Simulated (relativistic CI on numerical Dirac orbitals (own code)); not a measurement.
**Line list: Electric-dipole lines, Ts³⁸⁺**

These numbers are calculated, not measured: Dirac-Coulomb-Breit CI, orbitals from a KLI potential per configuration, model QED (radiative potential, 1s self-energy scaled to tabulated hydrogen-like ionisation energies up to Z = 110 and extrapolated), unscaled Slater integrals (own radial code, finite nucleus).

Configurations in the expansion (outside the closed core [Kr] 4d10 4f14): 5s2 5p6 5d10 5f, 5s2 5p6 5d10 6s, 5s2 5p6 5d10 5g, 5s2 5p6 5d9 5f2, 5s2 5p6 5d10 6p, 5s2 5p6 5d9 5f 6s, 5s2 5p6 5d9 5f 5g, 5s2 5p6 5d10 6d, 5s2 5p5 5d10 5f2, 5s2 5p6 5d9 5f 6p, 5s2 5p6 5d10 6f, 5s2 5p6 5d10 7s, 5s2 5p5 5d10 5f 5g, 5s2 5p6 5d10 7p, 5s 5p6 5d10 5f2, 5s2 5p6 5d10 6g, 5s2 5p5 5d10 5f 6s, 5s2 5p6 5d10 7d, 5s2 5p6 5d10 8s, 5s 5p6 5d10 5f 5g. Double excitations out of closed p, d and f shells are left out; levels of such configurations are missing from the list, as are those of other unlisted configurations, and high levels can miss mixing partners.

| λ vac (Å) | Lower | Upper | A (s⁻¹) | log gf | S velocity/length |
| --- | --- | --- | --- | --- | --- |
| 26.974 | 5s2 5p6 5d10 5f 2F°_5/2 [1] | 5s2 5p6 5d9 5f 6p 2G_7/2 [210] | 3.41e+12 | 0.47 | 0.93 |
| 27.038 | 5s2 5p6 5d10 5f 2F°_7/2 [2] | 5s2 5p6 5d9 5f 6p 2G_9/2 [239] | 3.01e+12 | 0.52 | 0.93 |
| 32.290 | 5s2 5p6 5d10 5f 2F°_5/2 [1] | 5s2 5p6 5d9 5f 6p 2F_5/2 [184] | 3.42e+12 | 0.51 | 0.76 |
| 32.417 | 5s2 5p6 5d10 5f 2F°_7/2 [2] | 5s2 5p6 5d9 5f 6p 2F_7/2 [192] | 4.42e+12 | 0.75 | 0.76 |
| 32.533 | 5s2 5p6 5d10 5f 2F°_7/2 [2] | 5s2 5p6 5d9 5f 6p 2G_9/2 [191] | 3.09e+12 | 0.69 | 0.78 |
| 32.816 | 5s2 5p6 5d10 5f 2F°_5/2 [1] | 5s2 5p6 5d9 5f 6p 2G_7/2 [181] | 2.39e+12 | 0.49 | 0.79 |
| 39.230 | 5s2 5p6 5d10 5f 2F°_5/2 [1] | 5s2 5p6 5d9 5f2 2F_5/2 [136] | 1.48e+13 | 1.31 | 0.66 |
| 39.342 | 5s2 5p6 5d10 6s 2S_1/2 [3] | 5s2 5p6 5d9 5f 6s 2P°_3/2 [178] | 1.58e+13 | 1.17 | 0.69 |
| 39.346 | 5s2 5p6 5d10 6p 2P°_1/2 [4] | 5s2 5p6 5d9 5f 6p 2D_3/2 [194] | 1.60e+13 | 1.17 | 0.67 |
| 39.391 | 5s2 5p6 5d10 6s 2S_1/2 [3] | 5s2 5p6 5d9 5f 6s 2P°_1/2 [177] | 1.56e+13 | 0.86 | 0.67 |
| 39.462 | 5s2 5p6 5d10 6p 2P°_1/2 [4] | 5s2 5p6 5d9 5f 6p 2P_1/2 [193] | 1.61e+13 | 0.88 | 0.63 |
| 39.532 | 5s2 5p6 5d10 5f 2F°_7/2 [2] | 5s2 5p6 5d9 5f2 2F_7/2 [148] | 1.44e+13 | 1.43 | 0.65 |
| 39.673 | 5s2 5p6 5d10 5f 2F°_7/2 [2] | 5s2 5p6 5d9 5f2 2D_5/2 [146] | 1.26e+13 | 1.25 | 0.72 |
| 39.770 | 5s2 5p6 5d10 5f 2F°_5/2 [1] | 5s2 5p6 5d9 5f2 2D_3/2 [132] | 9.61e+12 | 0.96 | 0.72 |
| 39.850 | 5s2 5p6 5d10 5f 2F°_7/2 [2] | 5s2 5p6 5d9 5f2 2G_9/2 [144] | 1.23e+13 | 1.47 | 0.69 |
| 40.693 | 5s2 5p6 5d10 5f 2F°_5/2 [1] | 5s2 5p6 5d9 5f2 2G_7/2 [129] | 1.12e+13 | 1.35 | 0.70 |
| 47.557 | 5s2 5p6 5d9 5f2 4I_11/2 [11] | 5s2 5p6 5d9 5f 5g 2I°_13/2 [320] | 1.72e+12 | 0.91 | 0.92 |
| 47.619 | 5s2 5p6 5d9 5f2 2K_13/2 [8] | 5s2 5p6 5d9 5f 5g 2L°_15/2 [303] | 2.33e+12 | 1.10 | 0.95 |
| 48.074 | 5s2 5p6 5d9 5f2 4K_15/2 [19] | 5s2 5p6 5d9 5f 5g 4L°_17/2 [346] | 1.61e+12 | 1.00 | 0.95 |
| 48.212 | 5s2 5p6 5d9 5f2 2L_17/2 [25] | 5s2 5p6 5d9 5f 5g 4L°_19/2 [360] | 2.00e+12 | 1.14 | 0.94 |

Terms are leading LS components. Brackets give the number of a level in order of energy, since labels repeat. The list gives strong lines, with weight on those to low levels, among the lowest 400 of 867 levels, so that lines to higher ones, which can be the strongest, are missing. Levels whose partners in the same complex of configurations lie outside the list can be far off, and so can their lines. Rates are taken at the computed energies, electric ones in the length gauge. A velocity-to-length ratio far from 1 marks an uncertain rate.

At this charge transitions that keep the count of f electrons are usually good to a few per cent. Terms inside the open d or f shell come out 10 to 20 % too wide with unscaled integrals. Levels that differ in their count of f electrons can be misplaced by several ten thousand cm⁻¹, since the correlation energy of f electrons is missing or only estimated; rates across such gaps can be off by orders of magnitude.

LS names give the leading component of a level, which can be under half, so a name can repeat, a term be missing and a line seem to break the LS rules.

The calculation behind this took 3 s of wall time on one thread of Intel Xeon Platinum 8375C (Ice Lake). The host was shared with other jobs, which can slow a run.
